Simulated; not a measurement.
Spin states of Zn(Me)2, started from a rough parent molecule geometry. Each multiplicity (1, 3) was relaxed separately from this start (or a copy with other small noise):

```xyz
9

Zn    -0.0240     0.0033    -0.0037
C      1.5860     0.2376    -1.2569
H      2.2781    -0.5681    -1.2059
H      2.1112     1.1616    -1.0586
H      1.2561     0.2673    -2.3159
C     -1.5711    -0.2247     1.2995
H     -2.1341    -1.1394     1.0463
H     -2.2734     0.5622     1.2004
H     -1.2289    -0.2998     2.2948
```

Charge 0. Energies are electronic, without zero-point terms. Runs at multiplicity 5 are not shown (unconverged, doubtful or too high), so this orders the listed states alone. The multiplicity alone is fixed; the spatial state is the one that the search reached.

### Question
What spin state does r2SCAN/def2-TZVP (unrestricted) prefer here?

### Answer
Singlet < triplet. The singlet lies lowest; the triplet follows 65.6 kcal/mol above it.

```tsv
state	ΔE (kcal/mol)	<S²>	point group	bonding	Hessian
singlet	0.0	0.00	D3d	same bonds, linear	not proven a minimum (small imaginary modes left: 19i cm⁻¹)
triplet	65.6	2.02	C2	same bonds, bent, 88°	minimum
```

- singlet: distances Zn1–C2 1.933 Å, Zn1–C6 1.933 Å; angles at Zn1 180°.
- triplet: distances Zn1–C2 2.152 Å, Zn1–C6 2.152 Å; angles at Zn1 88°.
